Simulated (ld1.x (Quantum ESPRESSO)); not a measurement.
Cutoff test, boron, TM

ld1.x (Quantum ESPRESSO) 7.5 input, shortened:

```
&input
   title='B', zed=5., rel=1, dft='BLYP', iswitch=3,
   config='[He] 2s2 2p1 3d-2'
 /
 &inputp
   pseudotype=2, tm=.true., lloc=0,
   nlcc=.false.
 /
3
2P  2  1   1.00   0.00  3.45  3.45  0.0
3D  3  2  -2.00   0.10  3.34  3.34  0.0
2S  1  0   2.00   0.00  1.65  1.65  0.0
 &test
   configts(1)='2s2 2p1'
 /
```

The pseudo-atom Hamiltonian at the reference potential is diagonalised in spherical Bessel functions j_l(qr) that vanish at 20 bohr, with q² up to the cutoff. All-electron valence levels (Ry): 2p -0.2600, 2s -0.6836.

**Question.** How do the lowest levels (Ry) of each channel move with the cutoff, and are there ghosts?

**Answer.**

```csv
cutoff (Ry),p #1,d #1,s #1,f #1,Σ f·Δε (mRy)
8,-0.2449,0.0588,-0.6514,0.1063,79.6
12,-0.2595,0.0588,-0.6695,0.1063,28.8
15,-0.2599,0.0588,-0.6758,0.1063,15.7
21,-0.2599,0.0588,-0.6821,0.1063,3.1
30,-0.2600,0.0588,-0.6825,0.1063,2.2
40,-0.2600,0.0588,-0.6831,0.1063,1.2
45,-0.2600,0.0588,-0.6833,0.1063,0.7
55,-0.2600,0.0588,-0.6836,0.1063,0.1
400,-0.2600,0.0588,-0.6836,0.1063,0.0
```

Result: no extra level below or beside the all-electron valence levels (p, d, s, f tested); 10 mRy is reached at 18 Ry and 1 mRy at 45 Ry.

Its largest configuration-test error is +479 meV.

Time and hardware: the run behind this took 3.2 s (wall time) on one thread (processor not recorded).
